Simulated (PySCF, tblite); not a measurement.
Isomers of C3H7OSi (doublet state), one GFN2-xTB conformer each. Single-point energies are computed at B3LYP/pcH-1 (PySCF, gas phase, no added dispersion term), electronic only. GFN2-xTB treats the open shell by occupation alone, and not every SCF solution was tested for stability.

**Question.** Rank them by B3LYP/pcH-1 energy, lowest first (kcal/mol).
A. `[CH2:1][C:2](=[CH2:3])[O:4][SiH3:5]` (doublet state) with H–C1–C2–C3 180° and 0°, C1–C2–O4–Si5 180°
B. `C[Si](C)C=O` [radical]
C. `[SiH3:1][O:2][C:3]1[CH2:4][CH2:5]1` (doublet state) with Si1–O2–C3–C4 -20°

**Answer.** A (0.0), B (0.6), C (29.8).

As drawn, the highest has a three-membered ring, which the lowest lacks. Neighbours under 5.0 kcal/mol apart ([CH2]C(=C)O[SiH3] and C[Si](C)C=O) can change places with a better method, another conformer or zero-point energy. GFN2-xTB itself gives, in the same order: 0.0, 44.5, 15.1. Both levels put the same isomer lowest; measured from each level's own lowest isomer, the values differ by up to 43.9 kcal/mol (C[Si](C)C=O: 44.5 against 0.6).

**Question.** What happens when harmonic zero-point energies from GFN2-xTB frequencies are added?

**Answer.** 
| SMILES | ZPE (kcal/mol) | electronic (kcal/mol) | with ZPE (kcal/mol) |
| --- | --- | --- | --- |
| [CH2]C(=C)O[SiH3] | 52.4 | 0.0 | 0.0 |
| C[Si](C)C=O | 56.8 | 0.6 | 5.0 |
| [SiH3]O[C]1CC1 | 53.7 | 29.8 | 31.1 |

The zero-point energies span 4.4 kcal/mol. The order is unchanged.

**Question.** As an exercise, what shares would exp(−E/RT) give at 2000 K from these electronic energies alone (no entropy, no degeneracies)?

**Answer.** RT = 3.974 kcal/mol: [CH2]C(=C)O[SiH3] 54.0 %, C[Si](C)C=O 46.0 %, [SiH3]O[C]1CC1 under 0.1 %.

Wall time of the runs with 12 atoms in the input: PySCF (3 runs), 28 to 31 s each. They ran on one thread of various Arm Neoverse and Intel Xeon processors. Each time covers all that its run computed. The hosts were shared with other jobs.
